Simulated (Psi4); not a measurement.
The aim was a calculation of CH3Cl, charge +1, doublet, geometry from GFN2-xTB (a state made from the parent by changing its charge; the spin is typed, not shown lowest) with Psi4 1.11 with CCSD/def2-SV(P).

Here is a job for Psi4.
```
memory 2 GB

molecule mol {
2 1
  C    -0.001316    0.045233   -1.082383
  Cl    0.000779   -0.026766    0.640490
  H    -0.032116    1.094163   -1.421473
  H     0.908733   -0.428975   -1.486269
  H    -0.881960   -0.481562   -1.486289
}

set basis def2-sv(p)
set reference uhf

energy('ccsd')
print_variables()
```

Output, abridged:

```
   => Loading Basis Set <=

    Name: DEF2-SV(P)
    Role: ORBITAL
    Keyword: BASIS

         ---------------------------------------------------------
                                   SCF
               by Justin Turney, Rob Parrish, Andy Simmonett
                          and Daniel G. A. Smith
                              UHF Reference
         ---------------------------------------------------------

  ==> Geometry <==

    Molecular point group: c1
    Full point group: C1

    Geometry (in Angstrom), charge = 2, multiplicity = 1:

       Center              X                  Y                   Z               Mass
    ------------   -----------------  -----------------  -----------------  -----------------
         C           -0.001437297154     0.049395987418    -1.182002086396    12.000000000000
         CL           0.000657702846    -0.022603012582     0.540870913604    34.968852682000
         H           -0.032237297154     1.098325987418    -1.521092086396     1.007825032230
         H            0.908611702846    -0.424812012582    -1.585888086396     1.007825032230
         H           -0.882081297154    -0.477399012582    -1.585908086396     1.007825032230

  Running in c1 symmetry.

  Rotational constants: A =      5.21189  B =      0.46734  C =      0.46734 [cm^-1]
  Rotational constants: A = 156248.39804  B =  14010.58099  C =  14010.58049 [MHz]
  Nuclear repulsion =   52.323208739144960

  Charge       = 2
  Multiplicity = 1
  Electrons    = 24
  Nalpha       = 12
  Nbeta        = 12

  ==> Algorithm <==

  SCF Algorithm Type is PK.
  DIIS enabled.
  MOM disabled.
  Fractional occupation disabled.
  Guess Type is SAD.
  Energy threshold   = 1.00e-08
  Density threshold  = 1.00e-08
  Integral threshold = 1.00e-12

  ==> Primary Basis <==

  Basis Set: DEF2-SV(P)
    Blend: DEF2-SV(P)
    Number of shells: 20
    Number of basis functions: 38
    Number of Cartesian functions: 40
    Spherical Harmonics?: true
    Max angular momentum: 2

  ==> Integral Setup <==

  Using in-core PK algorithm.
   Calculation information:
      Number of atoms:                   5
      Number of AO shells:              20
      Number of primitives:             42
      Number of atomic orbitals:        40
      Number of basis functions:        38

      Integral cutoff                 1.00e-12
      Number of threads:                 1

  Performing in-core PK
  Using 549822 doubles for integral storage.
[...]
  @UHF Final Energy:  -497.74579590364755
    Total Energy =                       -497.7457959036475472
[...]
              9  17        -0.0110571320
             10  11         0.0101029339
              6  10         0.0087539272

    Largest TIJAB Amplitudes:
     10   9   1   0        -0.0438596939
     10   8   1   0        -0.0201083716
     11   9   7   1         0.0163579668
     11  10   7   0        -0.0155339533
     10   7   2   0         0.0125948051
     11  10  19   0        -0.0125692025
     10   9  16   0        -0.0120202251
     11  10  10   9         0.0120200754
     10   9   2   0         0.0115045194
     10   8  10   9        -0.0099113458

    Largest Tijab Amplitudes:
     10   9   1   0        -0.0438596939
     10   8   1   0        -0.0201083716
     11   9   7   1         0.0163579668
     11  10   7   0        -0.0155339533
     10   7   2   0         0.0125948051
     11  10  19   0        -0.0125692025
     10   9  16   0        -0.0120202251
     11  10  10   9         0.0120200754
     10   9   2   0         0.0115045194
     10   8  10   9        -0.0099113458

    Largest TIjAb Amplitudes:
     10  10   0   0        -0.2061115480
     11  11   0   0        -0.1124012837
      9  10   1   0         0.0523479795
     10   9   0   1         0.0523479795
      9   9   1   1        -0.0451782427
      9   9   0   0        -0.0428815653
      9  11   0   0         0.0379142994
     11   9   0   0         0.0379142994
      7   7   0   0        -0.0294883989
     10  10   0   6        -0.0293004237

    SCF energy       (wfn)                    = -497.745795903647547
    Reference energy (file100)                = -497.745795903647092

    Opposite-spin MP2 correlation energy      =   -0.212152219402035
    Same-spin MP2 correlation energy          =   -0.063264183658331
    Singles MP2 correlation energy            =   -0.000000000000000
    MP2 correlation energy                    =   -0.275416403060366
      * MP2 total energy                      = -498.021212306707469

    Opposite-spin CCSD correlation energy     =   -0.252374832148081
    Same-spin CCSD correlation energy         =   -0.061970941470902
    Singles CCSD correlation energy           =   -0.000000000000002
    CCSD correlation energy                   =   -0.314345773618985
      * CCSD total energy                     = -498.060141677266074

  Variable Map:
  ----------------------------------------------------------------------------
[...]
  Array Variable Map:
  ----------------------------------------------------------------------------
[...]
[...]
```

Q: Diagnose this run.

A: Charge and multiplicity are swapped. The run ends without an error, but with the wrong result: -498.06014 Eh against -498.82513 Eh for the correct input (480.0 kcal/mol). Signs: <S^2> 0.00 in place of 0.76. Mend: 1 2.
```diff
 molecule mol {
-2 1
+1 2
```
